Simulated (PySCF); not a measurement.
Ligand exchange on a metal centre used in film growth or etching (Ti CH3-SH). Gas-phase values, no solvent. One relaxed conformer stands for each flexible species; it need not be the lowest.

The numbers are results of TPSSh-D3(BJ)/def2-TZVP // BP86-D3(BJ)/def2-SVP (PySCF), not measurements. 

| species | HOMO–LUMO gap (eV) | charge on the central atom (meta-Löwdin) (e) | LUMO (eV) | mean distance from the central atom to its bonded neighbours (Å) |
|---|---|---|---|---|
| 0 of 4 CH3 replaced by SH ([Ti(CH3)4]) | 4.77 | 1.30 | -2.01 | 2.071 |
| 1 of 4 CH3 replaced by SH ([Ti(CH3)3(SH)]) | 4.34 | 1.23 | -2.53 | 2.123 |
| 2 of 4 CH3 replaced by SH ([Ti(CH3)2(SH)2]) | 4.18 | 1.16 | -2.84 | 2.175 |
| 3 of 4 CH3 replaced by SH ([Ti(CH3)(SH)3]) | 4.00 | 1.07 | -3.17 | 2.224 |
| 4 of 4 CH3 replaced by SH ([Ti(SH)4]) | 3.73 | 0.99 | -3.48 | 2.277 |
